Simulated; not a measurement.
Task: Isoelectronic series with 27 electrons, each ion in its NIST ground configuration. Calculated with a radial shooting solver on a logarithmic mesh with Libxc functionals: scalar-relativistic Kohn-Sham, PBE, spin-unpolarised, spherical densities, finite nucleus; Fermi nuclear charge, rms radius of each element as measured or else 0.836 A^(1/3) + 0.57 fm. Total energies (hartree) and orbital eigenvalues (eV) (* marks an orbital that is empty in some or all of the ions):

| ion | configuration | E (hartree) | 4p* | 4s* | 3d | 3p |
|---|---|---|---|---|---|---|
| Os49+ | [Ar] 3d9 | -15420.2810 | -2548.924 | -2737.780 | -4476.494 | -4992.193 |
| Au52+ | [Ar] 3d9 | -16857.9752 | -2850.922 | -3067.839 | -4993.970 | -5559.191 |
| Pb55+ | [Ar] 3d9 | -18374.6609 | -3170.821 | -3419.945 | -5539.921 | -6159.102 |
| Ra61+ | [Ar] 3d9 | -21657.8620 | -3865.401 | -4194.016 | -6717.804 | -7459.988 |
| Pa64+ | [Ar] 3d9 | -23432.4202 | -4240.663 | -4618.245 | -7350.027 | -8162.207 |
| Pu67+ | [Ar] 3d9 | -25300.2380 | -4634.999 | -5068.771 | -8011.329 | -8899.858 |
| Bk70+ | [Ar] 3d9 | -27268.8191 | -5048.739 | -5547.499 | -8701.850 | -9673.635 |

Estimate the row of At58+ ([Ar] 3d9).

Result: E (hartree) -19973.5924; 4p* -3508.886; 4s* -3795.020; 3d -6114.483; 3p -6792.497.

Run times: 8 timed runs behind this needed 0.08 to 4.5 s of wall time each (median 0.08 s), on one thread of AMD EPYC 7R43. The hosts were shared with other jobs, which can slow a run.
